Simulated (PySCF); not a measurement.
PySCF input file for BBr2, SMILES Br[B]Br, multiplicity 2, ωB97X/def2-TZVPD. Geometry optimised at B3LYP-D3(BJ)/def2-TZVP. The isomer is the one that the SMILES or the coordinates give; other isomers of the formula were not compared.

```python
import numpy as np
from pyscf import gto, scf, dft, lo
from pyscf.data import radii
from pyscf.prop.polarizability import uks as pol

mol = gto.M(
    atom='''
    Br    0.00000000   -1.68713626   -0.05662318
    B     0.00000000    0.00000000    0.79272449
    Br    0.00000000    1.68713626   -0.05662318
    ''',
    basis='def2-TZVPD',
    charge=0,
    spin=1,
    max_memory=1600,
    verbose=4,
)
mf = dft.UKS(mol, xc='wb97x').density_fit(auxbasis='def2-universal-jkfit')
mf.grids.level = 3
mf.conv_tol = 1e-10
mf.max_cycle = 100
mf.kernel()
fine, coarse = mf.grids, dft.Grids(mol).set(level=1).build(with_non0tab=True)
for _ in range(3):  # follow internal instabilities
    mf.grids = coarse
    mo, _, stable, _ = mf.stability(return_status=True, nroots=4)
    mf.grids = fine
    if stable:
        break
    mf.kernel(mf.make_rdm1(mo, mf.mo_occ))
mf.analyze()

# [left out here: the lines that compute and print the populations, bond orders and multipoles]
```

It prints:

```
[...]
spin_pop of  0 Br 3dxy     -0.00000
spin_pop of  0 Br 3dyz     -0.00000
spin_pop of  0 Br 3dz^2    -0.00000
spin_pop of  0 Br 3dxz     -0.00000
spin_pop of  0 Br 3dx2-y2   -0.00000
spin_pop of  0 Br 4dxy      0.00001
spin_pop of  0 Br 4dyz     -0.00065
spin_pop of  0 Br 4dz^2     0.00049
spin_pop of  0 Br 4dxz      0.00005
spin_pop of  0 Br 4dx2-y2    0.00035
spin_pop of  0 Br 5dxy      0.00000
spin_pop of  0 Br 5dyz      0.00000
spin_pop of  0 Br 5dz^2     0.00001
spin_pop of  0 Br 5dxz      0.00000
spin_pop of  0 Br 5dx2-y2    0.00000
spin_pop of  0 Br 6dxy      0.00001
spin_pop of  0 Br 6dyz      0.00005
spin_pop of  0 Br 6dz^2     0.00002
spin_pop of  0 Br 6dxz      0.00000
spin_pop of  0 Br 6dx2-y2    0.00000
spin_pop of  0 Br 7dxy      0.00000
spin_pop of  0 Br 7dyz      0.00003
spin_pop of  0 Br 7dz^2     0.00002
spin_pop of  0 Br 7dxz      0.00000
spin_pop of  0 Br 7dx2-y2   -0.00000
spin_pop of  0 Br 4f-3      0.00006
spin_pop of  0 Br 4f-2      0.00001
spin_pop of  0 Br 4f-1      0.00001
spin_pop of  0 Br 4f+0      0.00001
spin_pop of  0 Br 4f+1     -0.00000
spin_pop of  0 Br 4f+2      0.00005
spin_pop of  0 Br 4f+3      0.00001
spin_pop of  1 B 1s        0.00005
spin_pop of  1 B 2s        0.30550
spin_pop of  1 B 3s        0.00548
spin_pop of  1 B 4s        0.00009
spin_pop of  1 B 5s        0.00002
spin_pop of  1 B 6s        0.00008
spin_pop of  1 B 2px       0.02430
spin_pop of  1 B 2py       0.00237
spin_pop of  1 B 2pz       0.52500
spin_pop of  1 B 3px       0.00031
spin_pop of  1 B 3py       0.00067
spin_pop of  1 B 3pz       0.00009
spin_pop of  1 B 4px       0.00002
spin_pop of  1 B 4py      -0.00003
spin_pop of  1 B 4pz       0.00013
spin_pop of  1 B 3dxy      0.00011
spin_pop of  1 B 3dyz     -0.00028
spin_pop of  1 B 3dz^2    -0.00047
spin_pop of  1 B 3dxz     -0.00025
spin_pop of  1 B 3dx2-y2    0.00061
spin_pop of  1 B 4dxy      0.00001
spin_pop of  1 B 4dyz     -0.00000
spin_pop of  1 B 4dz^2    -0.00005
spin_pop of  1 B 4dxz      0.00002
spin_pop of  1 B 4dx2-y2   -0.00006
spin_pop of  1 B 5dxy      0.00002
spin_pop of  1 B 5dyz      0.00003
spin_pop of  1 B 5dz^2     0.00049
spin_pop of  1 B 5dxz      0.00000
spin_pop of  1 B 5dx2-y2    0.00025
spin_pop of  1 B 4f-3     -0.00004
spin_pop of  1 B 4f-2     -0.00001
spin_pop of  1 B 4f-1     -0.00012
spin_pop of  1 B 4f+0     -0.00004
spin_pop of  1 B 4f+1      0.00000
spin_pop of  1 B 4f+2      0.00019
spin_pop of  1 B 4f+3      0.00004
spin_pop of  2 Br 1s        0.00000
spin_pop of  2 Br 2s        0.00000
spin_pop of  2 Br 3s       -0.00003
spin_pop of  2 Br 4s        0.00031
spin_pop of  2 Br 5s        0.00126
spin_pop of  2 Br 6s        0.00059
spin_pop of  2 Br 7s        0.00030
spin_pop of  2 Br 2px      -0.00000
spin_pop of  2 Br 2py       0.00000
spin_pop of  2 Br 2pz       0.00000
spin_pop of  2 Br 3px      -0.00000
spin_pop of  2 Br 3py       0.00000
spin_pop of  2 Br 3pz       0.00002
spin_pop of  2 Br 4px      -0.01250
spin_pop of  2 Br 4py      -0.00617
spin_pop of  2 Br 4pz       0.08144
spin_pop of  2 Br 5px       0.00011
spin_pop of  2 Br 5py       0.00060
spin_pop of  2 Br 5pz       0.00094
spin_pop of  2 Br 6px       0.00000
spin_pop of  2 Br 6py       0.00017
spin_pop of  2 Br 6pz       0.00008
spin_pop of  2 Br 7px      -0.00001
spin_pop of  2 Br 7py       0.00006
spin_pop of  2 Br 7pz       0.00004
spin_pop of  2 Br 3dxy     -0.00000
spin_pop of  2 Br 3dyz     -0.00000
spin_pop of  2 Br 3dz^2    -0.00000
spin_pop of  2 Br 3dxz     -0.00000
spin_pop of  2 Br 3dx2-y2   -0.00000
spin_pop of  2 Br 4dxy      0.00001
spin_pop of  2 Br 4dyz     -0.00065
spin_pop of  2 Br 4dz^2     0.00049
spin_pop of  2 Br 4dxz      0.00005
spin_pop of  2 Br 4dx2-y2    0.00035
spin_pop of  2 Br 5dxy      0.00000
spin_pop of  2 Br 5dyz      0.00000
spin_pop of  2 Br 5dz^2     0.00001
spin_pop of  2 Br 5dxz      0.00000
spin_pop of  2 Br 5dx2-y2    0.00000
spin_pop of  2 Br 6dxy      0.00001
spin_pop of  2 Br 6dyz      0.00005
spin_pop of  2 Br 6dz^2     0.00002
spin_pop of  2 Br 6dxz      0.00000
spin_pop of  2 Br 6dx2-y2    0.00000
spin_pop of  2 Br 7dxy      0.00000
spin_pop of  2 Br 7dyz      0.00003
spin_pop of  2 Br 7dz^2     0.00002
spin_pop of  2 Br 7dxz      0.00000
spin_pop of  2 Br 7dx2-y2   -0.00000
spin_pop of  2 Br 4f-3      0.00006
spin_pop of  2 Br 4f-2      0.00001
spin_pop of  2 Br 4f-1      0.00001
spin_pop of  2 Br 4f+0      0.00001
spin_pop of  2 Br 4f+1     -0.00000
spin_pop of  2 Br 4f+2      0.00005
spin_pop of  2 Br 4f+3      0.00001
 ** Mulliken Spin Density (per atom)  **
spin density of  0 Br =      0.06775
spin density of  1 B =      0.86451
spin density of  2 Br =      0.06775
 ** Mulliken pop alpha/beta on meta-lowdin orthogonal AOs **
 ** Mulliken pop       alpha | beta **
pop of  0 Br 1s        0.99999 | 0.99999
pop of  0 Br 2s        0.99964 | 0.99964
pop of  0 Br 3s        0.99901 | 0.99904
pop of  0 Br 4s        0.93258 | 0.93228
pop of  0 Br 5s        0.00296 | 0.00170
pop of  0 Br 6s        0.00126 | 0.00067
pop of  0 Br 7s        0.00063 | 0.00033
pop of  0 Br 2px       0.99999 | 0.99999
pop of  0 Br 2py       0.99999 | 0.99999
pop of  0 Br 2pz       0.99999 | 0.99999
pop of  0 Br 3px       0.99988 | 0.99989
pop of  0 Br 3py       0.99986 | 0.99986
pop of  0 Br 3pz       0.99989 | 0.99988
pop of  0 Br 4px       0.90282 | 0.91532
pop of  0 Br 4py       0.73700 | 0.74317
pop of  0 Br 4pz       0.93559 | 0.85415
pop of  0 Br 5px       0.00046 | 0.00035
pop of  0 Br 5py       0.00279 | 0.00219
pop of  0 Br 5pz       0.00204 | 0.00110
pop of  0 Br 6px       0.00010 | 0.00010
pop of  0 Br 6py       0.00036 | 0.00019
pop of  0 Br 6pz       0.00017 | 0.00010
pop of  0 Br 7px       0.00004 | 0.00005
pop of  0 Br 7py       0.00019 | 0.00013
pop of  0 Br 7pz       0.00015 | 0.00011
pop of  0 Br 3dxy      0.99996 | 0.99996
pop of  0 Br 3dyz      0.99995 | 0.99995
pop of  0 Br 3dz^2     0.99996 | 0.99996
pop of  0 Br 3dxz      0.99996 | 0.99997
pop of  0 Br 3dx2-y2    0.99995 | 0.99995
pop of  0 Br 4dxy      0.00108 | 0.00107
pop of  0 Br 4dyz      0.00228 | 0.00293
pop of  0 Br 4dz^2     0.00110 | 0.00061
pop of  0 Br 4dxz      0.00028 | 0.00024
pop of  0 Br 4dx2-y2    0.00256 | 0.00221
pop of  0 Br 5dxy      0.00002 | 0.00001
pop of  0 Br 5dyz      0.00010 | 0.00010
pop of  0 Br 5dz^2     0.00014 | 0.00014
pop of  0 Br 5dxz      0.00004 | 0.00003
pop of  0 Br 5dx2-y2    0.00010 | 0.00010
pop of  0 Br 6dxy      0.00002 | 0.00001
pop of  0 Br 6dyz      0.00009 | 0.00004
pop of  0 Br 6dz^2     0.00009 | 0.00007
pop of  0 Br 6dxz      0.00002 | 0.00002
pop of  0 Br 6dx2-y2    0.00009 | 0.00008
pop of  0 Br 7dxy      0.00001 | 0.00001
pop of  0 Br 7dyz      0.00005 | 0.00002
pop of  0 Br 7dz^2     0.00004 | 0.00002
pop of  0 Br 7dxz      0.00001 | 0.00000
pop of  0 Br 7dx2-y2    0.00006 | 0.00006
pop of  0 Br 4f-3      0.00022 | 0.00016
pop of  0 Br 4f-2      0.00009 | 0.00008
pop of  0 Br 4f-1      0.00016 | 0.00015
pop of  0 Br 4f+0      0.00014 | 0.00013
pop of  0 Br 4f+1      0.00000 | 0.00000
pop of  0 Br 4f+2      0.00029 | 0.00025
pop of  0 Br 4f+3      0.00011 | 0.00011
pop of  1 B 1s        0.99991 | 0.99986
pop of  1 B 2s        0.69620 | 0.39070
pop of  1 B 3s        0.00794 | 0.00246
pop of  1 B 4s        0.00021 | 0.00013
pop of  1 B 5s        0.00004 | 0.00003
pop of  1 B 6s        0.00025 | 0.00017
pop of  1 B 2px       0.18581 | 0.16150
pop of  1 B 2py       0.35754 | 0.35517
pop of  1 B 2pz       0.67804 | 0.15304
pop of  1 B 3px       0.00063 | 0.00032
pop of  1 B 3py       0.00588 | 0.00521
pop of  1 B 3pz       0.00130 | 0.00121
pop of  1 B 4px       0.00020 | 0.00018
pop of  1 B 4py       0.00007 | 0.00010
pop of  1 B 4pz       0.00030 | 0.00018
pop of  1 B 3dxy      0.00193 | 0.00181
pop of  1 B 3dyz      0.00322 | 0.00350
pop of  1 B 3dz^2     0.00111 | 0.00158
pop of  1 B 3dxz      0.00100 | 0.00124
pop of  1 B 3dx2-y2    0.00223 | 0.00162
pop of  1 B 4dxy      0.00001 | 0.00001
pop of  1 B 4dyz      0.00007 | 0.00007
pop of  1 B 4dz^2     0.00002 | 0.00007
pop of  1 B 4dxz      0.00002 | 0.00000
pop of  1 B 4dx2-y2    0.00008 | 0.00014
pop of  1 B 5dxy      0.00012 | 0.00011
pop of  1 B 5dyz      0.00007 | 0.00004
pop of  1 B 5dz^2     0.00059 | 0.00010
pop of  1 B 5dxz      0.00004 | 0.00004
pop of  1 B 5dx2-y2    0.00031 | 0.00006
pop of  1 B 4f-3      0.00045 | 0.00049
pop of  1 B 4f-2      0.00005 | 0.00006
pop of  1 B 4f-1      0.00014 | 0.00026
pop of  1 B 4f+0      0.00021 | 0.00025
pop of  1 B 4f+1      0.00000 | 0.00000
pop of  1 B 4f+2      0.00084 | 0.00065
pop of  1 B 4f+3      0.00035 | 0.00031
pop of  2 Br 1s        0.99999 | 0.99999
pop of  2 Br 2s        0.99964 | 0.99964
pop of  2 Br 3s        0.99901 | 0.99904
pop of  2 Br 4s        0.93258 | 0.93228
pop of  2 Br 5s        0.00296 | 0.00170
pop of  2 Br 6s        0.00126 | 0.00067
pop of  2 Br 7s        0.00063 | 0.00033
pop of  2 Br 2px       0.99999 | 0.99999
pop of  2 Br 2py       0.99999 | 0.99999
pop of  2 Br 2pz       0.99999 | 0.99999
pop of  2 Br 3px       0.99988 | 0.99989
pop of  2 Br 3py       0.99986 | 0.99986
pop of  2 Br 3pz       0.99989 | 0.99988
pop of  2 Br 4px       0.90282 | 0.91532
pop of  2 Br 4py       0.73700 | 0.74317
pop of  2 Br 4pz       0.93559 | 0.85415
pop of  2 Br 5px       0.00046 | 0.00035
pop of  2 Br 5py       0.00279 | 0.00219
pop of  2 Br 5pz       0.00204 | 0.00110
pop of  2 Br 6px       0.00010 | 0.00010
pop of  2 Br 6py       0.00036 | 0.00019
pop of  2 Br 6pz       0.00017 | 0.00010
pop of  2 Br 7px       0.00004 | 0.00005
pop of  2 Br 7py       0.00019 | 0.00013
pop of  2 Br 7pz       0.00015 | 0.00011
pop of  2 Br 3dxy      0.99996 | 0.99996
pop of  2 Br 3dyz      0.99995 | 0.99995
pop of  2 Br 3dz^2     0.99996 | 0.99996
pop of  2 Br 3dxz      0.99996 | 0.99997
pop of  2 Br 3dx2-y2    0.99995 | 0.99995
pop of  2 Br 4dxy      0.00108 | 0.00107
pop of  2 Br 4dyz      0.00228 | 0.00293
pop of  2 Br 4dz^2     0.00110 | 0.00061
pop of  2 Br 4dxz      0.00028 | 0.00024
pop of  2 Br 4dx2-y2    0.00256 | 0.00221
pop of  2 Br 5dxy      0.00002 | 0.00001
pop of  2 Br 5dyz      0.00010 | 0.00010
pop of  2 Br 5dz^2     0.00014 | 0.00014
pop of  2 Br 5dxz      0.00004 | 0.00003
pop of  2 Br 5dx2-y2    0.00010 | 0.00010
pop of  2 Br 6dxy      0.00002 | 0.00001
pop of  2 Br 6dyz      0.00009 | 0.00004
pop of  2 Br 6dz^2     0.00009 | 0.00007
pop of  2 Br 6dxz      0.00002 | 0.00002
pop of  2 Br 6dx2-y2    0.00009 | 0.00008
pop of  2 Br 7dxy      0.00001 | 0.00001
pop of  2 Br 7dyz      0.00005 | 0.00002
pop of  2 Br 7dz^2     0.00004 | 0.00002
pop of  2 Br 7dxz      0.00001 | 0.00000
pop of  2 Br 7dx2-y2    0.00006 | 0.00006
pop of  2 Br 4f-3      0.00022 | 0.00016
pop of  2 Br 4f-2      0.00009 | 0.00008
pop of  2 Br 4f-1      0.00016 | 0.00015
pop of  2 Br 4f+0      0.00014 | 0.00013
pop of  2 Br 4f+1      0.00000 | 0.00000
pop of  2 Br 4f+2      0.00029 | 0.00025
pop of  2 Br 4f+3      0.00011 | 0.00011
In total            38.00000 | 37.00000
 [note: PySCF takes these on meta-Lowdin orbitals]
 ** Mulliken atomic charges   ( Nelec_alpha | Nelec_beta ) **
charge of  0Br =      0.01493  (    17.52641     17.45866 )
charge of  1B =     -0.02987  (     2.94719      2.08268 )
charge of  2Br =      0.01493  (    17.52641     17.45866 )
Dipole moment(X, Y, Z, Debye): -0.00000,  0.00000, -0.34026
Mulliken charges [-0.139   0.2779 -0.139 ] spin [0.0665 0.867  0.0665]
lowdin charges [ 0.5971 -1.1942  0.5971] spin [0.1426 0.7149 0.1426]
meta_lowdin charges [ 0.0149 -0.0299  0.0149] spin [0.0677 0.8645 0.0677]
bond order Br1-B2: Mayer 1.203, Wiberg (Lowdin) 2.610
bond order Br1-Br3: Mayer 0.029, Wiberg (Lowdin) 0.452
bond order B2-Br3: Mayer 1.203, Wiberg (Lowdin) 2.610
dipole / D [-0.      0.     -0.3403] traceless quadrupole (Buckingham) / D A [[ 0.3839 -0.      0.    ]
 [-0.      1.9757 -0.    ]
 [ 0.     -0.     -2.3596]]
ESP charges [ 0.0366 -0.0732  0.0366]
Isotropic polarizability 59.3998385338
Polarizability anisotropy 33.0747951671
```

The run converged.

Cost: around 3 core-minutes (rough).
